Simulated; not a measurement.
Results of a calculation; reference values are marked as such.
Cf LXIX, 30 electrons, occupied as [Ar] 3d10 4s2.

Level of theory: scalar-relativistic Kohn-Sham, SCAN, spin-polarised, spherical densities, finite nucleus; meta-GGA in the generalised Kohn-Sham scheme; Fermi nuclear charge, rms radius 5.84 fm (estimated from 0.836 A^(1/3) + 0.57 fm) (a radial shooting solver on a logarithmic mesh with Libxc functionals).

Energy parts (Ry):
part                        energy
total                  -57363.9643
kinetic                 70937.9003
electron-nucleus      -135986.8519
Hartree                  8392.2703
exchange-correlation     -707.2831

Orbitals (lengths in bohr, moments of r in powers of bohr; r(max) is where P^2 peaks; r(90%) holds 90 % of the orbital's charge):
| orbital | occ. | eigenvalue (Ry) | r(90%) | r(max) | <1/r> |
|---|---|---|---|---|---|
| 1s | 2 | -10301.16 | 0.0231 | 0.007209 | 138.0 |
| 2s | 2 | -2240.003 | 0.0813 | 0.04362 | 32.68 |
| 2p | 6 | -1878.777 | 0.0806 | 0.03799 | 26.28 |
| 3s | 2 | -803.4980 | 0.193 | 0.1230 | 12.20 |
| 3p | 6 | -702.7675 | 0.203 | 0.1268 | 10.44 |
| 3d | 10 | -627.3030 | 0.190 | 0.1035 | 9.598 |
| 4s | 2 | -398.5069 | 0.367 | 0.2578 | 5.994 |

The highest occupied level is 4s at -5422.0 eV. The density falls to 0.001 e/bohr^3 at r = 0.65 bohr. The electron density at the nucleus is 1.151e+07 e/bohr^3 (large components only). For comparison, the ionisation energy in NIST's Atomic Spectra Database is 5430 eV (theoretical). In exact Kohn-Sham theory the highest level is minus the ionisation energy, but local and semilocal functionals leave it too shallow, through self-interaction and a potential that decays too fast; potentials with the right tail come closer. Summed over all electrons, <r^2> = 0.5237 bohr^2, which gives a Langevin (diamagnetic) susceptibility term of -0.415 x 10^-6 cm^3/mol.

Beside tabulated values, note that scalar-relativistic runs lack spin-orbit coupling.

Empty levels of this run are not shown, since the potential may be unsettled where no density lies.

Time and hardware: the calculation behind this took 0.28 s of wall time on one thread (processor not recorded).
